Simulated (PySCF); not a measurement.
B(F)(Me)2(NH3) (C2H9BFN), SMILES CB(C)F.N (of its parts, which are bonded in the computed structure), neutral, multiplicity 1.

Geometry: B3LYP-D3(BJ)/def2-SVP.

Two levels are set side by side: PBE/def2-TZVP (PySCF) and ωB97X/def2-TZVP (PySCF). Same geometry, gas phase. Differences are taken from unrounded values.

| quantity | PBE |
|---|---|
| orbital gap (eV) | 5.16 |
| highest occupied level (eV) | -5.97 |
| lowest empty level (eV) | -0.81 |
| dipole moment (D) | 5.00 |
| mean polarisability (bohr³) | 54.2 |

Q: These are the PBE values. What does ωB97X give? (The exact figures need the calculation; the answer reports its results.)

A: 
```tsv
quantity	ωB97X	PBE minus ωB97X
orbital gap (eV)	11.95	-6.79
highest occupied level (eV)	-9.88	3.91
lowest empty level (eV)	2.07	-2.89
dipole moment (D)	5.16	-0.16
mean polarisability (bohr³)	51.0	3.2
```

PBE's occupied levels lie high since its potential decays too fast outside the molecule; exact exchange lowers them and widens the gap. Loosely held outer electrons make PBE densities more polarisable. Differences between two approximate levels are no errors against the true value.

Rough cost on one machine, each run with all the roots and properties that it gave: ωB97X against PBE within a factor of 2.
